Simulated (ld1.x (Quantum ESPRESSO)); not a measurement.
# Ta (Z = 73): TM pseudisation with PBE, scalar-relativistic reference atom.

ld1.x (Quantum ESPRESSO) 7.5 was run on this input:

```
&input
   title='Ta', zed=73., rel=1, dft='PBE', iswitch=3,
   config='[Xe] 4f14 5d3 6s1.75 6p0.25',
   nld=4, rlderiv=2.30, eminld=-7.0, emaxld=5.0, deld=0.02
 /
 &inputp
   pseudotype=2, tm=.true., lloc=0,
   nlcc=.true., rcore=0.60,
   file_pseudopw='Ta.UPF', file_wfcaegen='ae.wfc', file_wfcncgen='nc.wfc', file_beta='beta', file_chi='chi'
 /
4
5P  2  1   6.00   0.00  1.60  1.60  0.0
5D  3  2   3.00   0.00  2.10  2.10  0.0
4F  4  3  14.00   0.00  0.60  0.60  0.0
5S  1  0   2.00   0.00  1.50  1.50  0.0
 &test
   configts(1)='4f14 5s2 5p6 5d3 6s1.75 6p0.25'
 /
```

Command:

```bash
ld1.x < Ta.in > Ta.out
```

Output (shortened: banner, matrices, multipoles, cross overlaps and the repeated all-electron block are left out):

```
[... start of the log left out ...]
     s(6S/6S) =  1.000000  <r> =   3.2806  <r2> =   12.2871  r(max) =   2.7443
     s(6P/6P) =  1.000000  <r> =   4.9235  <r2> =   28.4503  r(max) =   3.8460

     ------------------------ End of All-electron run ------------------------

     --------------------- Generating NC pseudopotential ---------------------

      Generating local pot.: lloc=0, matching radius rcloc =   1.5000

      Computing core charge for nlcc:

       r > 0.60 : true rho core
       r < 0.60 : rho core = a sin(br)/r    a=  89.60  b=   4.23

      Integrated core pseudo-charge :  20.16

      Wfc   5P  rcut= 1.583  Using Troullier-Martins method

      Wfc   5D  rcut= 2.085  Using Troullier-Martins method

      Wfc   4F  rcut= 0.597  Using Troullier-Martins method

     ------------------- End of pseudopotential generation -------------------

     Computing logarithmic derivative in   2.28945

       Warning: n=4, l=3 expected 0 nodes, found 1
       Setting wfc to zero for this iteration
       (This warning will only be printed once per wavefunction)

 %%%%%%%%%%%%%%%%%%%%%%%%%%%%%%%%%%%%%%%%%%%%%%%%%%%%%%%%%%%%%%%%%%%%%%%%%%%%%%
     Error in routine run_pseudo (1):
     Errors in PS-KS equation
 %%%%%%%%%%%%%%%%%%%%%%%%%%%%%%%%%%%%%%%%%%%%%%%%%%%%%%%%%%%%%%%%%%%%%%%%%%%%%%

     stopping ...
```

The run stopped because the pseudo-atom solver did not find the valence states with the expected number of nodes, which is the usual sign of a ghost state.

The run took about 0.63 s on one core of a shared server CPU.
